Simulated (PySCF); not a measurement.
C7H8F (doublet state).
Geometry (GFN2-xTB, Å), atoms numbered from 1 in this order:
```
atom  x, y, z in Å
C1     2.3551   -0.3186   -0.2044
C2     0.8821   -0.1294   -0.0643
C3    -0.0156   -1.1827   -0.3317
C4    -1.3589   -1.0404   -0.2348
C5    -2.0063    0.2437    0.1624
C6    -0.9860    1.2926    0.4190
F7    -1.4861    2.4981    0.7878
C8     0.3500    1.1194    0.3123
H9     2.6370   -1.3440    0.0267
H10    2.6699   -0.1103   -1.2298
H11    2.8994    0.3566    0.4525
H12    0.3948   -2.1396   -0.6229
H13   -2.0188   -1.8683   -0.4451
H14   -2.6299    0.1010    1.0599
H15   -2.7051    0.5833   -0.6193
H16    1.0109    1.9476    0.5202
```

The species is `C[C]1C=CCC(F)=C1` [radical].

Computed with UKS B3LYP, pcH-1 on C F H, non-relativistic, mean-field spin-orbit, GIAO (PySCF). Isolated species at its GFN2-xTB geometry, gas phase. The geometry wasn't refined by DFT: couplings that depend on bond lengths, twists or pyramidal angles can differ widely from those at the functional's own minimum. Stability of the SCF solution: not tested. ⟨S²⟩ is 0.783 where a pure state has 0.75.

The largest Mulliken spin populations are on C2 (+0.55), C4 (+0.42), C6 (+0.36) and C3 (-0.21). Three atoms exceed +0.15. The angles at C2 add up to 360.0°, so it is planar.

Test a(H) = Q·ρ(C) for the protons on planar carbons with a spin population beyond ±0.08.

```tsv
H	C	ρ(C)	a(H) (G)	a/ρ (G)
H12	C3	-0.205	+3.39	-16.5
H13	C4	+0.424	-9.96	-23.5
H16	C8	-0.194	+3.30	-17.0
```

A least-squares line through the origin gives Q = -21.4 G with Mulliken populations. In McConnell's picture π spin on carbon polarises the C–H bond and leaves opposite spin at the proton, which makes Q negative, as found here. Where ρ is negative the coupling is positive.

Leave H16 and its like out of the fit. How well does the relation then predict its coupling?

The other protons give Q = -22.2 G, so a = -22.2 × -0.194 ≈ 4.30 G, against the computed 3.30 G.

Couplings in gauss use g_iso = 2.0030.

Cost: the PySCF run behind this (16 atoms in its input) took 62 s of wall time on one thread of Arm Neoverse V2, with a peak memory of 0.96 GiB. The host was shared with other jobs, which can slow a run.
